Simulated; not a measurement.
Ga, charge +1, quintet (a higher spin typed on purpose: for a closed-shell molecule this is an excited state); B3LYP/aug-cc-pVDZ.

Here is a job for the program.
Input:
```yaml
crystal:
  periodic: [false, false, false]
  atoms:
    - {symbol: Ga, position_ang: [0.00000000, 0.00000000, 0.00000000]}
basis:
  gaussian:
    orbitals: aug-cc-pVDZ
hamiltonian:
  xc: b3lyp
total_charge: 1
magnetization: {spin_polarized: true, initial_magnetization: 4}
```

**Question.** Write the output that the program gives for this input, abridged.

**Answer.** 
```
Functional definition: B3LYP
244 factors; integrals over basis functions are off by at most 6.6e-5 eV
mean field evaluation 1: about -52339.9906 eV, gradient 1.6e1 eV
mean field evaluation 2: about -52340.6553 eV, gradient 2.6e0 eV
mean field evaluation 4: about -52340.6788 eV, gradient 1.0e-1 eV
mean field evaluation 8: about -52340.6848 eV, gradient 8.0e-4 eV
mean field evaluation 16: about -52340.9947 eV, gradient 8.5e-1 eV
mean field evaluation 32: about -52341.0803 eV, gradient 4.5e-5 eV
mean field evaluation 64: about -52340.7601 eV, gradient 1.3e0 eV
mean field -52341.08032121 eV, -1923.4992237460 hartree, gradient 1.2e-5 eV, S^2 6.000111; 8 other end points of the search recorded, 0 dependent functions left out
reference -52341.08054169 eV, -1923.4992318486 hartree; 17, 13 occupied and 19, 23 virtual orbitals, 244 factors
Total energy: -52341.08054169 eV, -1923.4992318486 hartree
```
